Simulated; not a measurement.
Fr II, 86 electrons, occupied as [Rn].

All-electron calculation, non-relativistic Kohn-Sham, TPSS, spin-polarised, spherical densities, point nucleus; meta-GGA in the generalised Kohn-Sham scheme; relativity is left out, which matters for an element this heavy. Program: a radial shooting solver on a logarithmic mesh with Libxc functionals.

Energy parts (hartree):
| part | energy |
|---|---|
| total | -22479.1330 |
| kinetic | 22474.2971 |
| electron-nucleus | -53376.7136 |
| Hartree | 8820.9599 |
| exchange-correlation | -397.6764 |

Orbitals (lengths in bohr, moments of r in powers of bohr):
| orbital | occ. | eigenvalue (hartree) | <1/r> | <r^2> |
|---|---|---|---|---|
| 1s | 2 | -3287.357 | 86.46 | 0.0004037 |
| 2s | 2 | -562.4259 | 20.45 | 0.006230 |
| 2p | 6 | -542.7909 | 20.48 | 0.004584 |
| 3s | 2 | -138.3065 | 8.006 | 0.03789 |
| 3p | 6 | -128.8564 | 7.964 | 0.03470 |
| 3d | 10 | -111.2732 | 7.906 | 0.02643 |
| 4s | 2 | -33.18391 | 3.577 | 0.1744 |
| 4p | 6 | -28.91890 | 3.495 | 0.1765 |
| 4d | 10 | -21.02538 | 3.332 | 0.1788 |
| 4f | 14 | -10.21717 | 3.063 | 0.1788 |
| 5s | 2 | -6.72992 | 1.596 | 0.7883 |
| 5p | 6 | -5.18028 | 1.502 | 0.8797 |
| 5d | 10 | -2.54658 | 1.283 | 1.188 |
| 6s | 2 | -1.01899 | 0.6413 | 4.423 |
| 6p | 6 | -0.64158 | 0.5526 | 5.918 |

The highest occupied level is 6p at -17.458 eV. For comparison, the ionisation energy in NIST's Atomic Spectra Database is 22 eV (semi-empirical). In exact Kohn-Sham theory the highest level is minus the ionisation energy, but local and semilocal functionals leave it too shallow, through self-interaction and a potential that decays too fast; potentials with the right tail come closer. Summed over all electrons, <r^2> = 69.37 bohr^2, which gives a Langevin (diamagnetic) susceptibility term of -54.9 x 10^-6 cm^3/mol. Virial ratio -V/T = 2.00022. The density falls to 0.001 e/bohr^3 at r = 4.27 bohr. The electron density at the nucleus is 4.744e+05 e/bohr^3.

Cost: the run behind this took 0.2 s of wall time on one thread (processor not recorded).
